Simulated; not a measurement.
Results of a calculation; reference values are marked as such.
Species: the francium ion Fr58+. Configuration: [Ar] 3d10 4s1.

Level of theory: Dirac Kohn-Sham, relativistic LDA (MacDonald-Vosko exchange, VWN5 correlation), spin-unpolarised, spherical densities, finite nucleus; Fermi nuclear charge, rms radius 5.6951 fm (a radial shooting solver on a logarithmic mesh with Libxc functionals).

Energy parts (eV):
total: -584172.15
kinetic: 703525.53
electron-nucleus: -1376603.69
Hartree: 95249.43
exchange-correlation: -6343.42

Orbitals (lengths in bohr, moments of r in powers of bohr; <r^-3> diverges for s and p1/2):
orbital,occ.,eigenvalue (eV),<r^4>,<r^-3>,<1/r>
1s1/2,2,-103835.1,2.673e-07,-,110.7
2s1/2,2,-21777.59,0.00003682,-,27.75
2p1/2,2,-21130.96,0.00002130,-,27.70
2p3/2,4,-18248.68,0.00003669,28760,21.36
3s1/2,2,-7759.716,0.001208,-,10.38
3p1/2,2,-7472.429,0.001020,-,10.29
3p3/2,4,-6785.494,0.001479,7359,8.624
3d3/2,4,-6332.128,0.0009175,1311,8.509
3d5/2,6,-6185.201,0.001022,1043,8.152
4s1/2,1,-3875.810,0.01601,-,5.117

The highest occupied level is 4s1/2 at -3875.8 eV. The electron density at the nucleus is 4.005e+06 e/bohr^3. The density falls to 0.001 e/bohr^3 at r = 0.72 bohr. Summed over all electrons, <r^2> = 0.6129 bohr^2, which gives a Langevin (diamagnetic) susceptibility term of -0.485 x 10^-6 cm^3/mol. For comparison, the ionisation energy in NIST's Atomic Spectra Database is 3907 eV (semi-empirical). In exact Kohn-Sham theory the highest level is minus the ionisation energy, but local and semilocal functionals leave it too shallow, through self-interaction and a potential that decays too fast; potentials with the right tail come closer.

Beside tabulated values, note that spin-unpolarised runs miss the spin-polarisation part of the exchange energy of open shells.

Cost: the run behind this took 0.07 s of wall time on one thread (processor not recorded).
